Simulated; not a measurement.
A structure drawn as `[SeH]C1=NCO1`, with this starting geometry:

```xyz
8

Se    0.8076    2.2302    0.8446
C     0.2789    0.5024    0.3067
N     0.7206   -0.3298   -0.6149
C    -0.1670   -1.2459   -0.2618
O    -0.7381   -0.4438    0.7320
H    -0.2247    2.8856   -0.1760
H     0.2596   -2.1578    0.2178
H    -0.9369   -1.4409   -1.0485
```

Total charge 0; spin multiplicity 1.

(1) Does it keep its bonds when the program relaxes it at PBE-D4/def2-SVP and then PBE0-D4/def2-TZVP?

(2) Give the relaxed structure. (Best estimate.)

Atoms count as bonded under 1.1 times the sum of their covalent radii (H–H under 0.85 Å, pairs among N, O and F under 1.55 Å), and a drawn bond as lost past 1.3 times.

Answers

(1) Yes, every drawn bond is still there and no new one forms.

(2) Computed: 
```xyz
8

Se    0.584   -2.042    1.235
C     0.197   -0.371    0.460
N     0.307    0.824    0.908
C    -0.217    1.193   -0.402
O    -0.295   -0.221   -0.796
H     0.154   -2.756    0.027
H     0.482    1.732   -1.043
H    -1.211    1.643   -0.390
```
No frequency check was run.

Wall-clock time of a run on this molecule (8 atoms): PBE0-D4/def2-TZVP relaxation, 24 s. It ran on 4 threads of Arm Neoverse V1. The host was shared with other jobs. The program was a development build.
